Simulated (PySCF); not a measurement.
**Distorted geometries of Sm(CN)2**

Sm(CN)2 (singlet in the valence; each metal's 4f electrons, 6 of them, lie in its core potential, out of spins and levels). PySCF 2.14.0, RKS TPSS, Sm lcecp-0-SVP with ECP52, C def2-SVP, N def2-SVP; non-relativistic Hamiltonian with scalar-relativistic core potentials where named; density fitting; no spin-orbit coupling. Relaxed geometry:

```xyz
5

Sm    0.8818    0.0782    0.0000
C    -0.1871   -0.0166    2.3039
N    -0.4653   -0.0413    3.4491
C    -0.1871   -0.0166   -2.3039
N    -0.4653   -0.0413   -3.4491
```

Problem. Order these distorted geometries by energy above the relaxed one, lowest first.
A.
```xyz
5

Sm    0.8556    0.1044   -0.0280
C    -0.1741    0.0245    2.3618
N    -0.4375   -0.1198    3.4930
C    -0.1275   -0.0433   -2.3304
N    -0.5395   -0.0033   -3.4964
```
B.
```xyz
5

Sm    0.8940    0.0886   -0.0541
C    -0.2060   -0.0598    2.3324
N    -0.4655   -0.0034    3.4261
C    -0.2079   -0.0273   -2.2565
N    -0.4376   -0.0357   -3.4478
```
C.
```xyz
5

Sm    0.8120    0.0463    0.0257
C    -0.1496    0.0159    2.1692
N    -0.4254   -0.0245    3.4906
C    -0.1933    0.0161   -2.3083
N    -0.4668   -0.0913   -3.3771
```

Solution. A (0.19 eV), B (0.28 eV), C (1.62 eV).

Problem. Which forces (eV/Å) act in the one that lies 0.28 eV up?

Solution. 
```
Sm  -0.02 -0.01  1.01
C    1.89 -0.29 -7.30
N   -1.64  0.33  6.80
C   -0.89 -0.05 -3.83
N    0.65  0.02  3.32
```
Forces carry noise of the integration grid, about 0.01 to 0.03 eV/Å.

No frequency check is given that shows the relaxed geometry to be a minimum. An lcecp potential fixes the number of 4f electrons, so in runs with it no electron can move into or out of that shell.

Timing: 4 timed runs behind this (inputs of 5 atoms) needed 4.1 s to 1.8 min of wall time each, on 2 threads of Arm Neoverse V1. The hosts were shared with other jobs.
